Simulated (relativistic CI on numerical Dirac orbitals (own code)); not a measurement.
**Level scheme of No⁹⁶⁺**

Method of calculation: Dirac-Coulomb-Breit CI, orbitals from a KLI potential per configuration, a model potential for QED, unscaled Slater integrals (own radial code, finite nucleus).

Configurations in the expansion (outside the closed core 1s2): 2s2 2p2, 2s 2p3, 2p4, 2s2 2p 3s, 2s2 2p 3p, 2s2 2p 3d, 2p3 3s, 2p3 3p, 2p3 3d, 2s 2p2 3s, 2s 2p2 3p, 2s 2p2 3d, 2s2 2p 4s, 2s2 2p 4p, 2s2 2p 4d, 2s2 2p 4f, 2s2 3s2, 2s2 3s 3p, 2s2 3s 3d, 2s2 2p 5s, 2s2 3p2, 2s2 2p 5p, 2s2 2p 5d, 2s2 2p 5f, 2s2 2p 5g, 2s2 3p 3d, 2s 2p2 4s, 2s 2p 3s2, 2s2 3d2, 2s 2p2 4p, 2s 2p2 4d, 2s 2p2 4f, 2s 2p 3s 3p, 2s 2p 3s 3d, 2s 2p 3p2, 2s 2p 3p 3d. Levels of other configurations are missing.

The lowest level is 2s2 2p2 3P_0, with 67 % of that term; Hund's rules for 2s2 2p2 give 3P with J = 0, in agreement.

```
No.  Configuration  Term  J  E (10³ cm⁻¹)    %  Next component (%)  Lifetime (s)
  1        2s2 2p2    3P  0             0   67               33 1S              
  2        2s2 2p2    3P  1         54396  100                          6.03e-13
  3        2s2 2p2    1D  2         54506   66               34 3P      2.61e-11
  4         2s 2p3   3P°  2         58671   50              23 5S°      1.20e-11
  5         2s 2p3   1P°  1         59818   32              29 3D°      2.51e-15
  6        2s2 2p2    3P  2        109547   66               34 1D      1.85e-13
  7        2s2 2p2    1S  0        110383   67               33 3P      1.78e-13
  8         2s 2p3   5S°  2        112831   51              46 3D°      1.00e-14
  9         2s 2p3   3D°  3        113180  100                          1.06e-14
 10         2s 2p3   3P°  0        114199  100                          3.26e-15
 11         2s 2p3   3S°  1        114472   54              44 3D°      1.65e-15
 12         2s 2p3   1D°  2        114480   74              21 3D°      1.67e-15
 13         2s 2p3   3P°  1        114542   65              33 1P°      3.10e-15
 14            2p4    3P  2        118999   67               33 1D      1.71e-15
 15            2p4    1S  0        119850   66               34 3P      1.63e-15
 16         2s 2p3   3P°  2        168803   50              21 5S°      3.33e-15
 17         2s 2p3   1P°  1        169945   34              27 3D°      1.39e-15
 18            2p4    3P  1        173828  100                          1.11e-15
 19            2p4    1D  2        173939   67               33 3P      1.12e-15
 20      2s2 2p 3s   3P°  0        187778  100                          7.48e-16
 21      2s2 2p 3s   3P°  1        187801   67              33 1P°      6.46e-16
 22      2s2 2p 3p    3D  1        188946   74               22 1P      4.59e-14
 23      2s2 2p 3p    3P  0        189720   66               33 1S      2.45e-14
 24      2s 2p2 3s    5P  1        191818   38               33 3S      7.47e-16
 25      2s 2p2 3s    3P  0        192402   66               32 1S      7.80e-16
 26      2s 2p2 3p   3P°  1        193129   33              19 5D°      4.17e-16
 27      2s 2p2 3p   3P°  0        193172   54              38 5D°      3.78e-14
 28      2s2 2p 3p    3D  2        205353   51               33 1D      1.41e-14
 29      2s2 2p 3p    3P  1        205372   50               30 3S      1.62e-14
 30      2s2 2p 3d   3F°  2        206099   75              20 1D°      9.81e-16
 31      2s2 2p 3d   3D°  1        206331   50              33 1P°      1.07e-16
 32      2s 2p2 3p   3P°  2        209380   35              16 5P°      2.04e-15
 33      2s 2p2 3p   3D°  1        209515   29              27 3P°      6.78e-16
 34      2s2 2p 3d   3F°  3        209841   45              33 1F°      1.72e-16
 35      2s2 2p 3d   3P°  2        209863   44              33 3D°      1.84e-16
 36      2s 2p2 3d    3D  1        210179   49               32 5F      1.02e-15
 37      2s 2p2 3d    3D  2        210207   30               17 3F      9.01e-16
 38      2s 2p2 3d    3D  3        213807   40               15 5D      1.72e-16
 39      2s 2p2 3d    3D  2        213993   27               24 3F      1.71e-16
 40            2p4    3P  0        229554   66               34 1S      8.30e-16
 41      2s2 2p 3s   3P°  2        243197   99        1 2p3 3s 3P°      1.04e-15
 42      2s2 2p 3s   1P°  1        243318   66              33 3P°      5.36e-16
 43      2s2 2p 3p    3D  2        244660   48               33 1D      2.16e-14
 44      2s2 2p 3p    3P  1        244667   49               28 3S      1.99e-14
 45      2s 2p2 3s    5P  2        246042   83                8 3P      1.23e-15
 46      2s 2p2 3s    3D  3        246357   66               34 5P      1.09e-15
 47      2s 2p2 3s    3P  1        246438   62               22 5P      5.64e-16
 48      2s 2p2 3s    3D  2        246745   38               37 3P      5.81e-16
 49      2s 2p2 3p   5P°  1        247292   39              30 5D°      1.10e-15
 50      2s 2p2 3p   5D°  2        247374   44              28 3D°      6.29e-16
 51      2s 2p2 3s    3D  1        247507   50               44 1P      4.61e-16
 52      2s 2p2 3s    3P  0        247529  100                          4.50e-16
 53      2s 2p2 3p   3D°  3        247590   32              29 3F°      4.31e-16
 54      2s 2p2 3s    1D  2        247661   41               37 3P      8.17e-16
 55      2s 2p2 3s    3P  1        247678   76               14 5P      9.01e-16
 56      2s 2p2 3p   3P°  2        248300   44              14 3D°      5.45e-16
 57      2s 2p2 3p   3D°  1        248645   58              16 3P°      3.87e-16
 58      2s 2p2 3p   3F°  2        248649   43              25 3D°      6.21e-16
 59      2s 2p2 3p   3P°  0        248652   50              27 5D°      3.55e-16
 60      2s 2p2 3p   1P°  1        249441   28              27 3D°      4.90e-16
 61      2s2 2p 4s   3P°  0        251569  100                          1.20e-15
 62      2s2 2p 4s   3P°  1        251573   66              33 1P°      1.09e-15
 63         2p3 3s   3P°  2        251726   49              23 5S°      1.04e-15
 64         2p3 3s   1P°  1        251851   32              27 3D°      5.39e-16
 65      2s2 2p 4p    3D  1        252039   74               22 1P      1.89e-15
 66      2s2 2p 4p    3P  0        252307   67               33 1S      1.93e-15
 67         2p3 3p    3D  2        252863   25               22 1D      2.57e-16
 68         2p3 3p    3P  1        252872   33               19 5P      2.53e-16
 69      2s 2p2 4s    5P  1        255556   38               33 3S      1.12e-15
 70      2s 2p2 4s    3P  0        255741   67               33 1S      1.10e-15
```

Energies count from the lowest computed level; ° marks odd parity; lifetimes are radiative, by E1, M1, E2, M2 decay to levels of this space only.

The mean weight of the leading LS term, summed over parents, in these 70 levels is 58 %, and that of the leading jj configuration (from the same eigenvectors) 99 %, so jj coupling describes them better and the LS labels are nominal.

At this charge energies of transitions that change n are usually good to better than 1 %, and those within a shell (Δn = 0) to a few per cent.

LS names give the leading component of a level, which can be under half, so a name can repeat, a term be missing and a line seem to break the LS rules.

Run time: the calculation behind this took 5 s of wall time on one thread (processor not recorded).
